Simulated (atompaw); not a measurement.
Cutoff test, Es, PAW (atompaw)

| Item | Value |
| --- | --- |
| Element | einsteinium (Es) |
| Generator | atompaw 4.2.0.5 |
| Type | PAW |
| Functional | PBE |
| Relativity | scalar-relativistic |
| Frozen core | [Xe] 4f14 5d10 |
| Valence charge | 21 |
| Reference configuration | 5f10.5 6s2 6p6 6d0.5 7s2 7p0 |
| Partial waves | 6s (bound): rc 2.20 bohr; 7s (bound): rc 3.00 bohr; 6p (bound): rc 2.15 bohr; 7p (bound, empty): rc 3.00 bohr; 6d (bound): rc 3.00 bohr; 6d channel at 0.25 Ry: rc 3.00 bohr; 5f (bound): rc 1.45 bohr; 5f channel at 0.2 Ry: rc 1.45 bohr |
| Local potential | troulliermartins scheme with l = 4 at 0 Ry, radius 2.80 bohr |
| Core correction | smooth core density matched at 1.65 bohr |
| Augmentation charge | besselshape compensation charge, radius 2.60 bohr; PAW radius 3.00 bohr; waves and projectors: custom rrkj vanderbiltortho |

The pseudo-atom Hamiltonian at the reference potential is diagonalised in spherical Bessel functions j_l(qr) that vanish at 20 bohr, with q² up to the cutoff. All-electron valence levels (Ry): 6s -4.4303, 7s -0.3279, 6p -1.9252, 7p -0.0750, 6d -0.0887, 5f -0.5029.

Task: How do the lowest levels (Ry) of each channel move with the cutoff, and are there ghosts?

Result:

| cutoff (Ry) | s #1 | s #2 | p #1 | p #2 | p #3 | d #1 | f #1 | Σ f·Δε (mRy) |
| --- | --- | --- | --- | --- | --- | --- | --- | --- |
| 8 | -4.3967 | -0.3278 | -1.8589 | -0.0481 | 0.0608 | -0.0848 | 0.0931 | 6725.6 |
| 21 | -4.4302 | -0.3279 | -1.9248 | -0.0747 | 0.0482 | -0.0887 | 0.0931 | 6260.2 |
| 40 | -4.4303 | -0.3279 | -1.9252 | -0.0749 | 0.0481 | -0.0887 | -0.2513 | 2642.2 |
| 70 | -4.4303 | -0.3279 | -1.9252 | -0.0749 | 0.0481 | -0.0887 | -0.5010 | 19.5 |
| 110 | -4.4303 | -0.3279 | -1.9252 | -0.0749 | 0.0481 | -0.0887 | -0.5027 | 2.1 |
| 200 | -4.4303 | -0.3279 | -1.9252 | -0.0749 | 0.0481 | -0.0887 | -0.5029 | 0.2 |
| 400 | -4.4303 | -0.3279 | -1.9252 | -0.0749 | 0.0481 | -0.0887 | -0.5029 | 0.0 |

Result: no extra level below or beside the all-electron valence levels (s, p, d, f tested); 10 mRy is reached at 100 Ry and 1 mRy at 160 Ry.

Run time: the atompaw run behind this took 9.8 s of wall time on one thread (processor not recorded).
